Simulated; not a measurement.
Reactions of Cl₂H₄O₂Si₂ (`O[SiH2]O[SiH](Cl)Cl`).

Calculated with an electronic-structure code (gas phase, PBE0-D4/def2-TZVP geometries, no zero-point term in ΔE). CCSD(T)/CBS adds triple-zeta CCSD(T) − MP2 to the extrapolated MP2 energy (def2 sets, frozen cores). This one scheme is used for every species. Double bonds are as drawn, so ΔE can hold a change between cis and trans. DFT in def2-TZVPP. Each species was taken in one conformer, which may not be the lowest.

```csv
reaction,ωB97X-V (kJ/mol),r2SCAN-D4 (kJ/mol)
`O[SiH2]O[SiH](Cl)Cl` + `C[SiH](N)O` → `C[SiH](O)N[SiH2]O` + `O[SiH](Cl)Cl`,48,46
`O[SiH2]O[SiH](Cl)Cl` + `[OH][Al]([SH])[Cl]` → `Cl[SiH2]O[SiH](Cl)Cl` + `[OH][Al]([OH])[SH]`,38,38
`O[SiH2]O[SiH](Cl)Cl` + `CO[SiH](O)O` → `CO[SiH](O)O[SiH2]O` + `O[SiH](Cl)Cl`,-4,-6
`O[SiH2]O[SiH](Cl)Cl` + `O[SiH](O)N[SiH](F)F` → `O[SiH](O)N[SiH](Cl)Cl` + `O[SiH2]O[SiH](F)F`,-1,0
`O[SiH2]O[SiH](Cl)Cl` + `OCO[SiH3]` → `OCO[SiH2]O` + `[SiH3]O[SiH](Cl)Cl`,-11,-10
`O[SiH2]O[SiH](Cl)Cl` + `C[SiH](F)N[SiH2]F` → `C[SiH](F)N[SiH](Cl)Cl` + `O[SiH2]O[SiH2]F`,4,4
`O[SiH2]O[SiH](Cl)Cl` + `[SiH3][SiH]1CO1` → `O[SiH2]O[SiH2]Cl` + `Cl[SiH2][SiH]1CO1`,17,19
`O[SiH2]O[SiH](Cl)Cl` + `S[SiH2]Cl` → `Cl[SiH2]S[SiH](Cl)Cl` + `O[SiH2]O`,66,63
`O[SiH2]O[SiH](Cl)Cl` + `N/C=C(/F)S` → `O[SiH2]O[Si](F)(Cl)Cl` + `N/C=C\S`,-227,-230
`O[SiH2]O[SiH](Cl)Cl` + `BC[SiH3]` → `BC[SiH2]O` + `[SiH3]O[SiH](Cl)Cl`,22,24
```

Q: Give the CCSD(T)/CBS values in the same order. (Estimate.)

A: Computed: 50, 37, -4, -3, -10, 3, 16, 64, -240, 23 kJ/mol.

Largest T1 diagnostic: 0.015, for `[SiH3][SiH]1CO1`.

Wall times of runs on species here (6 to 15 atoms): PBE0-D4/def2-TZVPP single point (29 runs), 0.9 to 8.5 s each on 2 to 4 threads, plus one NVIDIA H100 GPU for 10 of the runs; PBE0-D4/def2-TZVP vibrational analysis (15 runs), 27 s to 3.3 min each on 2 to 4 threads, plus one NVIDIA H100 GPU for one of the runs. They ran on various AMD EPYC, Arm Neoverse and Intel Xeon processors (where recorded). Some hosts and some GPUs were shared, and the program was a development build.
